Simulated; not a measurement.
The numbers below are computed, except where a source is named.
O4+, 4 electrons, occupied as [He] 2s2.

Code: a radial shooting solver on a logarithmic mesh with Libxc functionals. Model: non-relativistic Kohn-Sham, AM05, spin-polarised, spherical densities, point nucleus.

Energy parts (hartree):
total: -67.93024
kinetic: 67.74760
electron-nucleus: -146.86961
Hartree: 16.79489
exchange-correlation: -5.60312

Orbitals (lengths in bohr, moments of r in powers of bohr; <r^-3> diverges for s and p1/2; r(90%) holds 90 % of the orbital's charge):
\begin{tabular}{lrrrrrr}
orbital & occ. & eigenvalue (hartree) & <1/r> & <r> & r(90%) & <r^-3> \\ \hline
1s & 2 & -22.65219 & 7.617 & 0.1994 & 0.357 & - \\
2s & 2 & -3.75456 & 1.562 & 0.9339 & 1.44 & - \\
2p & 0 & -3.26360 & 1.488 & 0.8559 & 1.39 & 9.688 \\
\end{tabular}

The highest occupied level is 2s at -102.17 eV. Summed over all electrons, <r^2> = 2.153 bohr^2, which gives a Langevin (diamagnetic) susceptibility term of -1.7 x 10^-6 cm^3/mol. The density falls to 0.001 e/bohr^3 at r = 2.13 bohr. Virial ratio -V/T = 2.00270. The electron density at the nucleus is 319.3 e/bohr^3.

Timing: the run behind this took 0.07 s of wall time on one thread (processor not recorded).
